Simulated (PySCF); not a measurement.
H3O4Si, doublet, at a GFN2-xTB geometry.

Input for PySCF:
```python
from pyscf import gto, scf, dft

mol = gto.Mole()
mol.atom = '''
    O    -1.00135158    0.75702035    1.02048211
    Si   -0.08129137    0.05355563   -0.05845249
    O    -0.77421961   -1.10000715   -0.94590338
    O     0.86686395    0.91564483   -1.04385610
    O     0.88284594   -0.58032016    1.15669842
    H    -0.47389586   -1.24570102   -1.83875337
    H     1.36877708    1.64234506   -0.68556789
    H     0.45008814   -1.08512578    1.84328787
'''
mol.basis = 'def2-svp'
mol.spin = 1
mol.verbose = 3
mol.build()

mf = dft.UKS(mol)
mf.xc = 'pbe0'
mf.kernel()
```

### Question
What does this run give for the dipole moment, number of basis functions, Mulliken (on the basis functions themselves) charges in atom order, nuclear repulsion energy?

### Answer

- dipole moment: 1.43 D
- number of basis functions: 89
- Mulliken (on the basis functions themselves) charges in atom order: O1 -0.30, Si2 0.84, O3 -0.38, O4 -0.40, O5 -0.38, H6 0.21, H7 0.21, H8 0.21
- nuclear repulsion energy: 259.6529 Eh

These values belong to the state on which the SCF converged, which isn't shown to be the lowest.

### Question
Roughly what does it cost on one core?

### Answer
very roughly 20 core-seconds.
